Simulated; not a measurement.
Results of a calculation; reference values are marked as such.
Rf I, configuration [Rn] 5f14 6d2 7s2 (the NIST ground configuration).

Code: a radial shooting solver on a logarithmic mesh with Libxc functionals. Model: scalar-relativistic Kohn-Sham, Slater X-alpha with alpha = 0.927, spin-polarised, spherical densities, point nucleus; open shells are filled with parallel spins first (spin-orbit coupling, left out, can overturn this in heavy ions).

Energy parts (eV):
part                   energy
total             -1053576.31
kinetic            1329096.86
electron-nucleus  -2746455.82
Hartree             385247.53
exchange            -21464.88

Orbitals (lengths in bohr, moments of r in powers of bohr; r(max) is where P^2 peaks):
| orbital | occ. | eigenvalue (eV) | r(max) | <1/r> | <r^2> |
|---|---|---|---|---|---|
| 1s down | 1 | -158717.2 | 0.006303 | 158.4 | 0.0001794 |
| 1s up | 1 | -158717.2 | 0.006303 | 158.4 | 0.0001794 |
| 2s up | 1 | -31268.53 | 0.03926 | 37.36 | 0.002634 |
| 2s down | 1 | -31268.50 | 0.03926 | 37.36 | 0.002634 |
| 2p up | 3 | -24560.18 | 0.03514 | 28.41 | 0.002566 |
| 2p down | 3 | -24560.14 | 0.03514 | 28.41 | 0.002566 |
| 3s up | 1 | -8215.600 | 0.1124 | 13.53 | 0.01696 |
| 3s down | 1 | -8215.599 | 0.1124 | 13.53 | 0.01696 |
| 3p up | 3 | -6403.839 | 0.1187 | 11.08 | 0.01938 |
| 3p down | 3 | -6403.838 | 0.1187 | 11.08 | 0.01938 |
| 3d up | 5 | -5148.085 | 0.09770 | 10.11 | 0.01634 |
| 3d down | 5 | -5148.071 | 0.09770 | 10.11 | 0.01634 |
| 4s up | 1 | -2249.505 | 0.2489 | 5.932 | 0.07626 |
| 4s down | 1 | -2249.483 | 0.2489 | 5.932 | 0.07626 |
| 4p up | 3 | -1660.680 | 0.2729 | 4.988 | 0.09301 |
| 4p down | 3 | -1660.658 | 0.2729 | 4.988 | 0.09301 |
| 4d up | 5 | -1180.846 | 0.2750 | 4.493 | 0.1001 |
| 4d down | 5 | -1180.821 | 0.2750 | 4.493 | 0.1001 |
| 4f up | 7 | -708.4268 | 0.2333 | 4.154 | 0.09251 |
| 4f down | 7 | -708.4073 | 0.2333 | 4.154 | 0.09251 |
| 5s up | 1 | -537.0645 | 0.5014 | 2.775 | 0.3036 |
| 5s down | 1 | -537.0285 | 0.5014 | 2.775 | 0.3036 |
| 5p up | 3 | -345.3071 | 0.5661 | 2.320 | 0.3984 |
| 5p down | 3 | -345.2815 | 0.5662 | 2.320 | 0.3984 |
| 5d up | 5 | -176.7818 | 0.6270 | 1.961 | 0.5276 |
| 5d down | 5 | -176.7434 | 0.6270 | 1.962 | 0.5271 |
| 6s up | 1 | -81.8885 | 1.035 | 1.189 | 1.420 |
| 6s down | 1 | -81.3322 | 1.033 | 1.195 | 1.407 |
| 6p up | 3 | -36.6903 | 1.269 | 0.9005 | 2.339 |
| 6p down | 3 | -35.5024 | 1.262 | 0.9108 | 2.291 |
| 5f up | 7 | -22.4886 | 0.7308 | 1.438 | 1.011 |
| 5f down | 7 | -22.1978 | 0.7302 | 1.447 | 0.9897 |
| 7s up | 1 | -7.3650 | 2.644 | 0.4077 | 10.67 |
| 7s down | 1 | -5.5436 | 2.693 | 0.3894 | 11.89 |
| 6d up | 2 | -4.0337 | 1.874 | 0.5151 | 7.532 |
| 6d down | 0 | -2.1714 | 1.844 | 0.5012 | 8.726 |

The highest occupied level is 6d up at -4.034 eV. Summed over all electrons, <r^2> = 79.96 bohr^2, which gives a Langevin (diamagnetic) susceptibility term of -63.3 x 10^-6 cm^3/mol. The density falls to 0.001 e/bohr^3 at r = 4.78 bohr.

Run time: the calculation behind this took 0.44 s of wall time on one thread (processor not recorded).
